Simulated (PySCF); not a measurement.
A side-by-side comparison of computed properties.

First species: C4ClF2N.
Structure used (GFN2-xTB), in Å, numbered top down from 1:
```xyz
8
C4ClF2N angstrom
N      3.6356    0.3186    0.6548
C      2.5149    0.2027    0.4411
C      1.1798    0.0651    0.1880
C      0.0008   -0.0585   -0.0378
C     -1.4194   -0.1807   -0.2859
F     -1.8808   -1.4059    0.0113
F     -1.7290    0.0397   -1.5736
Cl    -2.2929    1.0283    0.7331
```

Second species: N-ethylpropylamine, C5H13N.
Geometry (GFN2-xTB, Å), atoms numbered from 1 in this order:
```xyz
19
C5H13N angstrom
C     -2.3247    0.9952   -0.4409
C     -1.9994   -0.4804   -0.2501
C     -0.5679   -0.7975   -0.6758
N      0.3791   -0.0659    0.1415
C      1.7641   -0.3136   -0.2036
C      2.6847    0.4725    0.7191
H     -3.3162    1.2230   -0.0568
H     -2.2936    1.2557   -1.4961
H     -1.5921    1.6024    0.0829
H     -2.1254   -0.7489    0.8017
H     -2.6880   -1.0933   -0.8354
H     -0.4167   -0.4834   -1.7138
H     -0.4025   -1.8915   -0.6310
H      0.2282   -0.2975    1.1203
H      1.9082    0.0174   -1.2373
H      2.0224   -1.3889   -0.1602
H      3.7215    0.3387    0.4224
H      2.5724    0.1361    1.7479
H      2.4361    1.5293    0.6729
```

Levels: PBE0/def2-SVPD for dipole moment, HOMO energy, LUMO energy, HOMO–LUMO gap, static isotropic polarisability and electronic spatial extent ⟨r²⟩ about the centre of nuclear charge; TDDFT PBE0/def2-SVPD for lowest singlet excitation; TDA PBE0/def2-SVPD for lowest triplet excitation (Tamm–Dancoff); GFN2-xTB for rotational constant A and rotational constant C. Geometries: GFN2-xTB. Each structure is a single optimised conformer of the isolated species, non-relativistic unless stated; the electronic structure was computed with PySCF and density fitting.

The conformers computed, where there is a choice (atom-mapped SMILES and torsion angles):
- `[CH3:1][CH2:2][CH2:3][NH:4][CH2:5][CH3:6]`: C1–C2–C3–N4 62°, C2–C3–N4–C5 180°, C3–N4–C5–C6 -179°

Values for the first species:

| Quantity | Value |
| --- | --- |
| Dipole moment | 1.55 D |
| HOMO energy | -9.45 eV |
| LUMO energy | -2.67 eV |
| HOMO–LUMO gap | 6.78 eV |
| Lowest singlet excitation | 4.96 eV |
| Lowest triplet excitation (Tamm–Dancoff) | 3.98 eV |
| Static isotropic polarisability | 71.6 au |
| Electronic spatial extent ⟨r²⟩ about the centre of nuclear charge | 1390 bohr² |
| Rotational constant A | 3.483 GHz |
| Rotational constant C | 0.744 GHz |

(1) Estimate the same properties for the second species, and the change in each.

## Answers

(1) 
```tsv
property	first	second	second less first
dipole moment	1.55 D	0.90 D	-0.65 D
HOMO energy	-9.45 eV	-6.37 eV	+3.08 eV
LUMO energy	-2.67 eV	0.79 eV	+3.46 eV
HOMO–LUMO gap	6.78 eV	7.16 eV	+0.38 eV
lowest singlet excitation	4.96 eV	5.92 eV	+0.96 eV
lowest triplet excitation (Tamm–Dancoff)	3.98 eV	5.70 eV	+1.72 eV
static isotropic polarisability	71.6 au	73.0 au	+1.4 au
electronic spatial extent ⟨r²⟩ about the centre of nuclear charge	1390 bohr²	933 bohr²	-457 bohr²
rotational constant A	3.483 GHz	8.377 GHz	+4.894 GHz
rotational constant C	0.744 GHz	1.392 GHz	+0.648 GHz
```

On the first: The polarisability is 10.60 Å³ as a volume (1 au = 0.148185 Å³), or 1.08 au for each of the 66 electrons.

On the second: A dipole of 0.90 D is allowed in C1, and pure rotational transitions are dipole-allowed. No computed singlet falls in the visible range (750 to 380 nm, 1.65 to 3.26 eV); S1 lies 2.66 eV above its blue end.

Run times: of two timed runs behind this (TDDFT PBE0/def2-SVPD; inputs of 8 to 19 atoms), the shorter took 11 s of wall time and the longer 99 s, on one thread of AMD EPYC 9R14 (where recorded). Some hosts were shared, so the times are rough.
